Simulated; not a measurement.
Coulomb parameter of the 6d shell of the dubnium ion Db+ in the model configuration [Rn] 5f14 6d3 7s1, as a second difference U = [E(n + 0.5) + E(n - 0.5) - 2 E(n)] / (0.5)^2 with all orbitals relaxed. "Bare": the charge of the atom changes with n. "Screened": the 7s shell takes up the change at fixed total charge, which measures U(6d,6d) + U(7s,7s) - 2 U(6d,7s). Calculated with a radial shooting solver on a logarithmic mesh with Libxc functionals: scalar-relativistic Kohn-Sham, LDA (Slater exchange, Perdew-Wang correlation), spin-unpolarised, spherical densities, point nucleus.

| case | configuration | E - E(n) (eV) |
|---|---|---|
| start | [Rn] 5f14 6d3 7s1 | 0.000 |
| bare +0.5 | [Rn] 5f14 6d3.5 7s1 | -4.026 |
| bare -0.5 | [Rn] 5f14 6d2.5 7s1 | 6.084 |
| screened +0.5 | [Rn] 5f14 6d3.5 7s0.5 | 1.575 |
| screened -0.5 | [Rn] 5f14 6d2.5 7s1.5 | -1.506 |

U(bare) = 8.234 eV, U(screened by 7s) = 0.275 eV, against the Slater integral F0(6d,6d) = 10.554 eV with frozen orbitals.

Cost: 5 timed runs behind this needed 0.33 to 0.41 s of wall time each (median 0.34 s), on one thread of Intel Xeon Platinum 8259CL. The hosts were shared with other jobs.
